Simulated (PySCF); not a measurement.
Species: C3H3F3OP2.
Cartesian coordinates in Å at the PBE0-D3(BJ)/def2-SVP level; atoms count from 1:
```xyz
12
C3H3F3OP2 angstrom
C     -1.7847   -0.3910    0.6410
C     -1.0572    0.4241   -0.3846
O     -1.0334    1.6211   -0.4256
P     -0.2764   -0.5560   -1.8319
P      1.7117   -0.6769   -1.4749
C      2.0206    0.1798    0.2089
F      3.2482   -0.1447    0.6175
F      1.1728   -0.1960    1.1749
F      1.9584    1.5018    0.1063
H     -1.1430   -1.1991    1.0188
H     -2.6662   -0.8536    0.1675
H     -2.1104    0.2612    1.4630
```

Level: PBE0/pcSseg-1 in PySCF, non-relativistic, on one gas-phase PBE0-D3(BJ)/def2-SVP geometry that isn't relaxed in the solvent. The solvent is an IEF-PCM continuum (Bondi radii, 1.10 Å for H, scaled by 1.2). Specific hydrogen bonds and non-electrostatic terms are outside this model.

```
run  E − E(gas) (kJ/mol)  HOMO (eV)  HOMO–LUMO gap (eV)  dipole (D)
gas                 0.00      -7.40                3.87        2.78
  P               -22.32      -7.25                4.00        3.73
  Q               -18.61      -7.26                3.97        3.55
```

Q: The runs were made in dichloromethane and water. Which run belongs to which solvent?

A: P = water, Q = dichloromethane. The dielectric constants are 8.93 (dichloromethane), 78.36 (water), and the energy falls further as ε rises. In this model the ground state sees the solvent through ε alone.

Q: How constant is the ratio of the lowering to (ε − 1)/(2ε + 1)?

A: 
```csv
solvent,(ε − 1)/(2ε + 1),E − E(gas) (kJ/mol),ratio (kJ/mol),polarisation term (kJ/mol)
dichloromethane,0.420,-18.61,-44.3,-21.38
water,0.490,-22.32,-45.5,-26.44
```

The ratio changes by +2.8 % in size from dichloromethane to water. The polarisation term is half the interaction of the solute with the induced surface charges.

The run took 24 s on one thread, Arm Neoverse V2 (aarch64), shared host with 96 logical CPUs at a one-minute load of 46, and the process peaked at 0.93 GiB of memory. This is the whole shielding run at PBE0/pcSseg-1 in water, SCF included.
